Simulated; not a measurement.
Values are calculated unless marked as measured or tabulated.
Species: Cm III. Configuration: [Rn] 5f8 (the NIST ground configuration). Code: a radial shooting solver on a logarithmic mesh with Libxc functionals. Model: scalar-relativistic Kohn-Sham, TASK exchange with Perdew-Wang LDA correlation, spin-polarised, spherical densities, finite nucleus; open shells are filled with parallel spins first (spin-orbit coupling, left out, can overturn this in heavy ions); meta-GGA in the generalised Kohn-Sham scheme; Fermi nuclear charge, rms radius 5.8153 fm. Some entries of the table are withheld. Estimate them.

| orbital | occ. | eigenvalue (Ry) | r(max) (bohr) | <r> (bohr) |
|---|---|---|---|---|
| 1s down | 1 | -9471.588 | 0.007510 | 0.01281 |
| 1s up | 1 | -9471.587 | 0.007510 | 0.01281 |
| 2s up | 1 | -1804.673 | 0.04520 | 0.05373 |
| 2s down | 1 | -1804.672 | 0.04520 | 0.05373 |
| 2p up | 3 | -1476.966 | 0.03909 | 0.05067 |
| 2p down | 3 | -1476.965 | 0.03909 | 0.05067 |
| 3s up | 1 | -463.9057 | 0.1283 | 0.1387 |
| 3s down | 1 | -463.8332 | 0.1283 | 0.1387 |
| 3p up | 3 | -373.6306 | 0.1321 | 0.1440 |
| 3p down | 3 | -373.5535 | 0.1321 | 0.1439 |
| 3d up | 5 | -299.9515 | 0.1082 | 0.1313 |
| 3d down | 5 | -299.8904 | 0.1082 | 0.1312 |
| 4s up | 1 | -122.4671 | 0.2851 | 0.2991 |
| 4s down | 1 | -122.4233 | 0.2851 | 0.2992 |
| 4p up | 3 | -92.90387 | 0.3066 | 0.3239 |
| 4p down | 3 | -92.86889 | 0.3067 | 0.3239 |
| 4d up | 5 | -64.76279 | 0.3092 | 0.3352 |
| 4d down | 5 | -64.72199 | 0.3093 | 0.3352 |
| 4f up | 7 | -35.55494 | 0.2664 | 0.3277 |
| 4f down | 7 | -35.48260 | 0.2665 | 0.3276 |
| 5s up | 1 | -28.68143 | 0.5870 | 0.6163 |
| 5s down | 1 | -28.48120 | 0.5859 | 0.6145 |
| 5p up | 3 | -19.33782 | 0.6543 | 0.6962 |
| 5p down | 3 | -19.06034 | 0.6525 | 0.6936 |
| 5d up | 5 | -9.89224 | 0.7340 | 0.8108 |
| 5d down | 5 | -9.53258 | 0.7305 | 0.8074 |
| 6s up | 1 | -5.21179 | 1.242 | 1.359 |
| 6s down | 1 | -4.87412 | 1.250 | 1.382 |
| 6p up | 3 | -2.93292 | 1.491 | 1.668 |
| 6p down | 3 | -2.68371 | 1.516 | 1.717 |
| 5f up | 7 | -1.32198 | (1) | 1.229 |
| 5f down | 1 | -0.93111 | (2) | 1.293 |

Answer. 
(1) 5f up r(max) (bohr): 0.9241
(2) 5f down r(max) (bohr): 0.9190

Timing: the calculation behind this took 0.36 s (wall time) on one thread of Intel Xeon Platinum 8375C. The host was shared, so the time is rough.
